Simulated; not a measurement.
All-electron atom: As6+ in [Ar] 3d9. Method: scalar-relativistic Kohn-Sham, HCTH/407, spin-polarised, spherical densities, finite nucleus; open shells are filled with parallel spins first; Fermi nuclear charge, rms radius 4.0968 fm; computed with a radial shooting solver on a logarithmic mesh with Libxc functionals.

Radial electron density D(r) = 4 pi r^2 rho(r):

r (bohr),D(r) (e/bohr),spin D(r)
0.005477,7.268,-0.000139
0.007075,10.75,-0.000204
0.00914,15.43,-0.000292
0.01181,21.29,-0.000399
0.01525,27.94,-0.000516
0.0197,34.40,-0.000620
0.02545,39.16,-0.000672
0.03287,40.65,-0.000594
0.04246,38.43,-0.000170
0.05485,34.53,0.00141
0.07085,33.21,0.00701
0.0908,37.38,0.0243
0.1173,44.86,0.0746
0.1515,47.45,0.197
0.1957,39.81,0.444
0.2528,28.26,0.839
0.3266,24.57,1.30
0.4218,28.89,1.61
0.5449,29.47,1.54
0.7039,20.98,1.11
0.9093,10.00,0.580
1.175,3.119,0.205
1.517,0.6295,0.0427
1.96,0.07497,0.00500
2.532,0.004198,0.000264

D(r) has 3 maxima, at r = 0.0318, 0.143, 0.491 bohr, and minima at 0.0670, 0.311 bohr, inside which lie 2.08, 10.98 electrons.

Time and hardware: the calculation behind this needed 0.18 s (wall time) on one thread (processor not recorded).
